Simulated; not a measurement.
The numbers below are computed, except where a source is named.
Minus the highest occupied eigenvalue as an estimate of the ionisation energy, No to No19+. The LB94 potential has the -1/r tail that LDA and GGA lack but no energy functional. Level of theory: scalar-relativistic Kohn-Sham, LB94 model potential, spin-polarised, spherical densities, finite nucleus; open shells are filled with parallel spins first (spin-orbit coupling, left out, can overturn this in heavy ions); Fermi nuclear charge, rms radius 5.9 fm (estimated from 0.836 A^(1/3) + 0.57 fm) (a radial shooting solver on a logarithmic mesh with Libxc functionals).

| species | configuration | HOMO | -e(HOMO) (eV) | <r> (bohr) | IE, NIST (eV) | kind |
|---|---|---|---|---|---|---|
| No | [Rn] 5f14 7s2 | 7s | 7.777 | 3.45 | 6.626 | exp. |
| No+ | [Rn] 5f14 7s1 | 7s up | 14.566 | 3.19 | 12.93 | theory |
| No2+ | [Rn] 5f14 | 5f | 29.010 | 1.04 | 25.8 | semi-emp. |
| No3+ | [Rn] 5f13 | 5f down | 45.157 | 1.00 | 41.5 | semi-emp. |
| No4+ | [Rn] 5f12 | 5f down | 62.679 | 0.970 | 60 | theory |
| No5+ | [Rn] 5f11 | 5f down | 81.388 | 0.943 | 74 | theory |
| No6+ | [Rn] 5f10 | 5f down | 101.16 | 0.918 | 97 | theory |
| No7+ | [Rn] 5f9 | 5f down | 121.90 | 0.897 | 119 | theory |
| No8+ | [Rn] 5f8 | 5f down | 143.55 | 0.877 | 140 | theory |
| No9+ | [Rn] 5f7 | 6p down | 164.45 | 1.30 | 170 | theory |
| No10+ | [Rn] 5f6 | 6p down | 184.08 | 1.27 | 187 | theory |
| No11+ | [Rn] 5f5 | 6p down | 204.26 | 1.25 | 216 | theory |
| No12+ | [Rn] 5f4 | 6p down | 224.96 | 1.23 | 246 | theory |
| No13+ | [Hg] 5f7 6p2 | 6p up | 241.14 | 1.23 | 267 | theory |
| No14+ | [Hg] 5f7 6p1 | 6p up | 260.23 | 1.21 | 285 | theory |
| No15+ | [Hg] 5f7 | 5f up | 293.30 | 0.824 | 312 | theory |
| No16+ | [Hg] 5f6 | 5f up | 319.82 | 0.811 | 341 | theory |
| No17+ | [Hg] 5f5 | 5f up | 346.98 | 0.797 | 367 | theory |
| No18+ | [Hg] 5f4 | 5f up | 374.78 | 0.785 | 394 | theory |
| No19+ | [Hg] 5f3 | 5f up | 403.20 | 0.773 | 422 | theory |

Reference values: NIST Atomic Spectra Database (exp. = measured, semi-emp. = semi-empirical, theory = theoretical value adopted there). Open shells are spherical and high-spin; term and fine-structure splittings are not resolved. Spin-orbit splitting is averaged out at the scalar-relativistic level.

Time and hardware: 20 timed runs behind this needed 0.31 to 4.2 s of wall time each (median 0.33 s), on one thread (processor not recorded).
